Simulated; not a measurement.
Species: C3H9BO, net charge 0, singlet state. SMILES: COB(C)C
Coordinates optimised at B3LYP-D3(BJ)/def2-TZVP:
```xyz
14

C      1.7105    -0.9616    -0.0297
O      0.9222     0.1514     0.3700
B     -0.3942     0.2818     0.0415
C     -1.1348    -0.8163    -0.8191
C     -1.1212     1.5735     0.5636
H      1.3128    -1.8943     0.3768
H      1.7565    -1.0442    -1.1180
H      2.7167    -0.8077     0.3567
H     -2.1815    -0.5736    -1.0038
H     -1.1018    -1.7949    -0.3275
H     -0.6486    -0.9554    -1.7909
H     -1.9841     1.3027     1.1819
H     -1.5321     2.1455    -0.2755
H     -0.4715     2.2292     1.1442
```

Property: atomisation energy (electronic, to ground-state atoms); the coupled-cluster value holds the core correlation from cc-pwCVTZ, in eV. Correlated levels leave the core frozen unless marked. UHF or UKS for open shells. No spin-orbit coupling. No relativistic terms. Basis-set limits of correlation are two-point, X^-3; Hartree-Fock from the larger set.

Level to compare with: CCSD(T)/CBS(cc-pVTZ,cc-pVQZ) plus the core term, 57.77 eV. It is a level with limits of its own, and the differences hold the functionals' basis error too.

### Question
Rank these functionals by how close they come to CCSD(T)/CBS(cc-pVTZ,cc-pVQZ), closest first: LC-wPBE/def2-TZVPD; B3LYP/def2-TZVPD; wB97X-V/def2-TZVPD.

### Answer
wB97X-V/def2-TZVPD (range-separated hybrid with VV10, 57.65 eV, difference -0.12), LC-wPBE/def2-TZVPD (range-separated hybrid, 57.58 eV, difference -0.19), B3LYP/def2-TZVPD (global hybrid, 57.36 eV, difference -0.41)
